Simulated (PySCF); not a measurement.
C3H9NSi.
SMILES with atom numbers: `[CH3:1]/[CH:2]=[N:3]\[SiH2:4][CH3:5]` (hydrogens: H6, H7, H8 on C1; H9 on C2; H10, H11 on Si4; H12, H13, H14 on C5)

Computed geometry: GFN2-xTB, gas phase.

Q: Give the optimised bond lengths and angles.

A: 
| bond | length (pm) |
| --- | --- |
| C1–C2 | 149.3 |
| C2=N3 | 124.8 |
| N3–Si4 | 171.7 |
| Si4–C5 | 189.6 |
| C1–H6, C1–H7, C1–H8 | 108.8 |
| C2–H9 | 109.4 |
| Si4–H10 | 146.3 |
| Si4–H11 | 147.5 |
| C5–H12, C5–H13, C5–H14 | 108.6 |

Bonds in one row agree within 1 pm and their mean is given. A selection of angles:
| angle | degrees |
| --- | --- |
| C2–C1–H6 | 109.7 |
| C2–C1–H7 | 110.9 |
| H6–C1–H7 | 109.9 |
| H6–C1–H8 | 107.7 |
| C1–C2–N3 | 128.1 |
| C1–C2–H9 | 114.5 |
| N3–C2–H9 | 117.5 |
| C2–N3–Si4 | 137.4 |
| N3–Si4–C5 | 104.6 |
| N3–Si4–H10 | 102.5 |
| N3–Si4–H11 | 119.5 |
| C5–Si4–H10 | 112.3 |
| C5–Si4–H11 | 108.5 |
| H10–Si4–H11 | 109.3 |
| Si4–C5–H12 | 110.6 |
| H12–C5–H13 | 107.8 |

Dihedral angles: C1–C2–N3–Si4 1° (synperiplanar); C2–N3–Si4–C5 115° (anticlinal). The mirror-image conformer, all signs reversed, is as good.

Si4 (SiH2 silicon) is distorted tetrahedral (angles from 102.5° to 119.5°). Of the pairs four or more bonds apart, Si4···H7 is among the closest relative to their van der Waals radii: 3.03 Å, 92 % of the sum of Bondi's values.

Point group: C1 (no symmetry element, even within 0.4 Å). Not checked by GFN2-xTB frequencies. The numbers are those of one conformer.

The TDDFT wB97X-D/def2-SVPD run behind this (14 atoms in its input) took 60 s (wall time) on one thread of Intel Xeon at 2.5 GHz, with a peak memory of 0.8 GiB. The host was shared with other jobs, which can slow a run.
